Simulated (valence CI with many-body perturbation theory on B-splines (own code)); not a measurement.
**E1 line list for Rg XCVII**

Level of theory: relativistic CI+MBPT: five valence electrons over a frozen Dirac-Fock core [Ne], a basis of 11 s, 11 p, 10 d, 8 f, 5 g, 2 h functions for each j, with the one-electron correlation potential Σ1, the two-electron term Σ2, the three-electron term Σ3, Breit, model QED; selected CI, second order for the rest, scaled by the run's own slope (own B-spline code, finite nucleus).

No measured spectrum was set against this ion. As an estimate, large intervals hold to a few tenths of a per cent, small ones and those within an open d or f shell to about a per cent. Among the levels kept, up to 3900 cm⁻¹ of a level comes from second order outside the variational space, and about a tenth of that is noise between levels of different J, which matters for small intervals. The start configuration was taken from a lighter ion of the sequence.

Lines 101 to 150 of 560 in falling wavelength, among levels below 7203.7 eV, chosen from the strongest by gf and those to the six lowest levels. Wavelengths and rates use the calculated energies. Electric multipoles are in the length gauge, E1 and E2 with the static RPA response of the core. Weak lines are less certain than strong ones. Lines between different terms over intervals too small for the method are left out, as are lines whose strength nearly cancels. The highest levels of a list are the least certain.

Levels are named by their leading jj configuration (3d3/2^4 stands for four electrons in 3d with j = 3/2), which in mixed levels can hold well under half, so a name can repeat and another be missing. Letters in brackets count levels of one name in rising energy.

```
λ vac (Å)                               Upper                               Lower   A (s⁻¹)  S (a.u.)
    13.20  (3s^2 3p1/2 3d3/2 3d5/2) J=7/2 [a]  (3s^2 3p1/2 3p3/2 3d3/2) J=5/2 [a]  2.50e+12  2.27e-02
    13.18  (3s^2 3p1/2 3d3/2 3d5/2) J=5/2 [b]  (3s^2 3p1/2 3p3/2 3d3/2) J=3/2 [b]  2.58e+12  1.75e-02
    13.18  (3s 3p1/2 3p3/2^2 3d5/2) J=1/2 [c]            (3s 3p1/2 3p3/2^3) J=1/2  2.05e+12  4.62e-03
    13.17      (3s^2 3p1/2 3p3/2 3d5/2) J=1/2          (3s^2 3p1/2 3p3/2^2) J=1/2  3.56e+12  8.04e-03
    13.17  (3s 3p1/2^2 3d3/2 3d5/2) J=7/2 [b]          (3s^2 3p1/2 3d3/2^2) J=5/2  1.12e+12  1.01e-02
    13.17      (3s^2 3p1/2 3d3/2 3d5/2) J=9/2      (3s^2 3p1/2 3p3/2 3d3/2) J=7/2  3.11e+12  3.51e-02
    13.16  (3s^2 3p1/2 3p3/2 3d5/2) J=5/2 [b]          (3s^2 3p1/2 3p3/2^2) J=5/2  9.61e+11  6.48e-03
    13.16  (3s 3p1/2^2 3d3/2 3d5/2) J=7/2 [a]  (3s 3p1/2^2 3p3/2 3d3/2) J=5/2 [a]  2.47e+12  2.22e-02
    13.15  (3s^2 3p1/2 3d3/2 3d5/2) J=3/2 [a]  (3s^2 3p1/2 3p3/2 3d3/2) J=3/2 [b]  1.58e+12  7.09e-03
    13.14          (3s 3p1/2^2 3d5/2^2) J=5/2  (3s 3p1/2^2 3p3/2 3d5/2) J=3/2 [a]  6.63e+11  4.46e-03
    13.14  (3s^2 3p3/2 3d3/2 3d5/2) J=3/2 [c]      (3s^2 3p3/2^2 3d3/2) J=3/2 [b]  1.22e+12  5.47e-03
    13.12          (3s 3p1/2^2 3d5/2^2) J=7/2  (3s 3p1/2^2 3p3/2 3d5/2) J=7/2 [b]  1.34e+12  1.19e-02
    13.12  (3s^2 3p3/2 3d3/2 3d5/2) J=1/2 [b]      (3s^2 3p3/2^2 3d3/2) J=3/2 [b]  2.81e+12  6.25e-03
    13.12  (3s 3p1/2^2 3d3/2 3d5/2) J=5/2 [a]  (3s 3p1/2^2 3p3/2 3d3/2) J=3/2 [a]  2.47e+12  1.65e-02
    13.11      (3s 3p1/2^2 3p3/2 3d5/2) J=1/2  (3s^2 3p1/2 3p3/2 3d3/2) J=1/2 [a]  2.69e+12  5.98e-03
    13.10  (3s^2 3p1/2 3d3/2 3d5/2) J=3/2 [b]  (3s^2 3p1/2 3p3/2 3d3/2) J=1/2 [c]  2.31e+12  1.03e-02
    13.09  (3s 3p1/2 3p3/2^2 3d5/2) J=3/2 [d]        (3s 3p1/2 3p3/2^3) J=3/2 [b]  3.51e+12  1.56e-02
    13.09  (3s 3p1/2^2 3p3/2 3d5/2) J=7/2 [a]          (3s 3p1/2^2 3p3/2^2) J=5/2  3.31e+12  2.93e-02
    13.08  (3s 3p1/2 3p3/2^2 3d5/2) J=3/2 [a]        (3s 3p1/2 3p3/2^3) J=3/2 [a]  2.86e+12  1.26e-02
    13.08  (3s 3p1/2^2 3p3/2 3d5/2) J=3/2 [b]  (3s^2 3p1/2 3p3/2 3d3/2) J=1/2 [a]  1.44e+12  6.37e-03
    13.07  (3s 3p1/2 3p3/2^2 3d5/2) J=5/2 [d]            (3s 3p1/2 3p3/2^3) J=5/2  3.18e+12  2.10e-02
    13.07  (3s^2 3p1/2 3d3/2 3d5/2) J=5/2 [a]  (3s^2 3p1/2 3p3/2 3d3/2) J=3/2 [a]  2.97e+12  1.96e-02
    13.06  (3s 3p1/2 3p3/2^2 3d5/2) J=5/2 [b]        (3s 3p1/2 3p3/2^3) J=3/2 [a]  2.96e+12  1.96e-02
    13.06  (3s 3p1/2^2 3d3/2 3d5/2) J=3/2 [b]  (3s 3p1/2^2 3p3/2 3d3/2) J=3/2 [b]  1.53e+12  6.71e-03
    13.06  (3s^2 3p3/2 3d3/2 3d5/2) J=5/2 [d]      (3s^2 3p3/2^2 3d3/2) J=3/2 [b]  2.75e+12  1.81e-02
    13.05  (3s^2 3p1/2 3p3/2 3d5/2) J=7/2 [b]          (3s^2 3p1/2 3p3/2^2) J=5/2  5.15e+12  4.52e-02
    13.04      (3s 3p1/2^2 3d3/2 3d5/2) J=9/2      (3s 3p1/2^2 3p3/2 3d3/2) J=7/2  3.05e+12  3.34e-02
    13.04          (3s^2 3p3/2^2 3d5/2) J=3/2                (3s^2 3p3/2^3) J=3/2  4.87e+12  2.13e-02
    13.02          (3s 3p1/2^2 3d5/2^2) J=5/2  (3s 3p1/2^2 3p3/2 3d5/2) J=7/2 [a]  5.96e+11  3.90e-03
    13.02  (3s 3p1/2^2 3d3/2 3d5/2) J=3/2 [a]  (3s 3p1/2^2 3p3/2 3d3/2) J=1/2 [a]  2.23e+12  9.73e-03
    13.02      (3s^2 3p1/2 3d3/2 3d5/2) J=1/2  (3s^2 3p1/2 3p3/2 3d3/2) J=1/2 [b]  2.54e+12  5.53e-03
    13.01  (3s^2 3p3/2 3d3/2 3d5/2) J=5/2 [c]      (3s^2 3p3/2^2 3d3/2) J=3/2 [a]  3.90e+12  2.55e-02
    13.01  (3s^2 3p1/2 3d3/2 3d5/2) J=5/2 [b]  (3s^2 3p1/2 3p3/2 3d3/2) J=5/2 [a]  6.49e+11  4.23e-03
    13.01  (3s 3p1/2 3p3/2^2 3d5/2) J=3/2 [d]            (3s 3p1/2 3p3/2^3) J=1/2  9.69e+11  4.21e-03
    13.01  (3s 3p1/2 3p3/2^2 3d5/2) J=7/2 [d]            (3s 3p1/2 3p3/2^3) J=5/2  1.08e+12  9.41e-03
    13.00          (3s^2 3p1/2 3d5/2^2) J=1/2      (3s^2 3p1/2 3p3/2 3d5/2) J=1/2  2.18e+12  4.74e-03
    12.98  (3s 3p1/2 3p3/2^2 3d5/2) J=5/2 [f]        (3s 3p1/2 3p3/2^3) J=3/2 [b]  4.94e+12  3.20e-02
    12.97  (3s 3p1/2 3p3/2^2 3d5/2) J=7/2 [e]            (3s 3p1/2 3p3/2^3) J=5/2  4.38e+12  3.77e-02
    12.96          (3s^2 3p1/2 3d5/2^2) J=9/2      (3s^2 3p1/2 3p3/2 3d5/2) J=9/2  1.64e+12  1.76e-02
    12.96          (3s^2 3p1/2 3d5/2^2) J=1/2  (3s^2 3p1/2 3p3/2 3d5/2) J=3/2 [b]  5.14e+12  1.10e-02
    12.95          (3s 3p1/2^2 3d5/2^2) J=1/2  (3s 3p1/2^2 3p3/2 3d5/2) J=3/2 [b]  3.62e+12  7.76e-03
    12.95  (3s^2 3p3/2 3d3/2 3d5/2) J=3/2 [c]          (3s^2 3p3/2^2 3d3/2) J=1/2  3.38e+12  1.45e-02
    12.95          (3s^2 3p1/2 3d5/2^2) J=3/2  (3s^2 3p1/2 3p3/2 3d5/2) J=5/2 [a]  8.51e+11  3.65e-03
    12.95  (3s^2 3p3/2 3d3/2 3d5/2) J=7/2 [c]          (3s^2 3p3/2^2 3d3/2) J=5/2  4.70e+12  4.03e-02
    12.94      (3s^2 3p3/2^2 3d5/2) J=5/2 [b]                (3s^2 3p3/2^3) J=3/2  6.84e+12  4.39e-02
    12.94  (3s^2 3p1/2 3p3/2 3d5/2) J=5/2 [b]          (3s^2 3p1/2 3p3/2^2) J=3/2  4.91e+12  3.15e-02
    12.92  (3s 3p1/2 3p3/2^2 3d5/2) J=3/2 [b]        (3s 3p1/2 3p3/2^3) J=3/2 [a]  1.44e+12  6.16e-03
    12.92  (3s^2 3p1/2 3d3/2 3d5/2) J=7/2 [b]  (3s^2 3p1/2 3p3/2 3d3/2) J=5/2 [b]  3.10e+12  2.64e-02
    12.92          (3s 3p1/2^2 3d5/2^2) J=1/2      (3s 3p1/2^2 3p3/2 3d5/2) J=1/2  1.71e+12  3.64e-03
    12.90  (3s 3p1/2 3p3/2^2 3d5/2) J=3/2 [e]            (3s 3p1/2 3p3/2^3) J=1/2  3.60e+12  1.53e-02
```

Cost: the run behind this took 2.6 min (wall time) on one thread of Arm Neoverse V2. The host was shared with other jobs, which can slow a run.
